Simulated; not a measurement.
Consider the formal exchange of groups at a B–Ge bond: `[BH2][GeH2][F]` + `COC(F)F` → `BCOC(F)F` + `[F][GeH3]`.

Program: an electronic-structure code. Geometries: PBE0-D4/def2-TZVP. ΔE: electronic, gas phase. CBS: MP2 limit from def2 TZ/QZ plus the TZ coupled-cluster correction, frozen cores. DFT in def2-TZVPP. For Ge outer-core shells are correlated without core-valence functions, which leaves a few kJ/mol of doubt a bond. Scalar relativity is left out up to krypton. Each species was taken in one conformer, which may not be the lowest.

```
  level  ΔE (kJ/mol)
 B2PLYP         -9.1
r2SCAN0        -10.2
```

Problem. What does CCSD(T)/CBS give? (Best estimate.)

Solution. The calculation gave: -5.6 kJ/mol. The listed levels differ from it by -3.5, -4.6 kJ/mol.

Largest T1 diagnostic among the species: 0.012.

Leaving LDA and LC-ωPBE aside and taking each functional with its dispersion term where it has one, the values, not all of them listed here, spread over 4.9 kJ/mol, from B97M-V to HSE06-D4. LDA lies −10.2 kJ/mol from PBE without D4. At CCSD(T), def2-SVP lies −7.6 kJ/mol from the extrapolated value and def2-TZVPP −1.2 kJ/mol.

CCSD(T)/CBS has its own doubt, a few kJ/mol and more with outer-core shells, so smaller differences from it don't rank the levels.

Wall times of runs on species here (5 to 11 atoms): HSE06-D4/def2-TZVPP single point, 1.9 s on 2 threads; PBE0-D4/def2-TZVP vibrational analysis (4 runs), 36 s to 2.1 min each on 2 to 4 threads, plus one NVIDIA H100 GPU for one of the runs. They ran on various AMD EPYC and Arm Neoverse processors (where recorded). Some hosts and some GPUs were shared, and the program was a development build.
